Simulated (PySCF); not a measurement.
Al2(mu-Br)2(H)4 (Al2Br2H4), SMILES [AlH2][Br].[AlH2][Br] (of the two monomers; the molecule is their bridged dimer), neutral, multiplicity 1. Atoms are numbered in the order given.

```xyz
8

Al     1.7086     0.0000     0.0128
Al    -1.7086     0.0000     0.0128
Br     0.0000     1.7878    -0.0059
H      2.4175     0.0000    -1.3962
H      2.3856     0.0000     1.4374
Br     0.0000    -1.7878    -0.0059
H     -2.4175     0.0000    -1.3962
H     -2.3856     0.0000     1.4374
```
Charge 0, spin multiplicity 1.

The structure is a stationary point at PBE0-D3(BJ)/def2-SVP. The isomer is the one that the SMILES or the coordinates give; other isomers of the formula were not compared.

Computed with TDA-CAM-B3LYP/def2-SVPD (PySCF 2.14.0).

Vertical excitations. Isolated molecule, no solvent. State labels are in the subgroup C2v.

```tsv
state	symmetry	energy (eV)	λ (nm)	f	main pairs
S1	B2	6.28	197	0.000	HOMO→LUMO 90 %
S2	B1	6.73	184	0.000	HOMO→LUMO+1 87 %
S3	A2	6.88	180	0.000	HOMO−1→LUMO 74 %, HOMO→LUMO+5 20 %
S4	A1	7.10	175	0.009	HOMO→LUMO+2 58 %, HOMO−1→LUMO+1 16 %, HOMO→LUMO+3 10 %
S5	A2	7.23	172	0.000	HOMO−2→LUMO 93 %
S6	A1	7.42	167	0.021	HOMO−3→LUMO 83 %
S7	A2	7.58	164	0.000	HOMO−3→LUMO+1 85 %
S8	A1	7.67	162	0.118	HOMO−1→LUMO+1 51 %, HOMO→LUMO+2 27 %, HOMO→LUMO+3 14 %
S9	A1	7.86	158	0.000	HOMO−4→LUMO 96 %
S10	A1	7.93	156	0.000	HOMO−2→LUMO+1 90 %
T1	B2	5.94	209	0	HOMO→LUMO 83 %
T2	A2	6.36	195	0	HOMO−1→LUMO 67 %, HOMO→LUMO+5 21 %
T3	B1	6.44	193	0	HOMO→LUMO+1 80 %
T4	A1	6.71	185	0	HOMO→LUMO+2 39 %, HOMO−1→LUMO+1 29 %, HOMO→LUMO+3 16 %
```
Triplets are in the Tamm–Dancoff approximation.
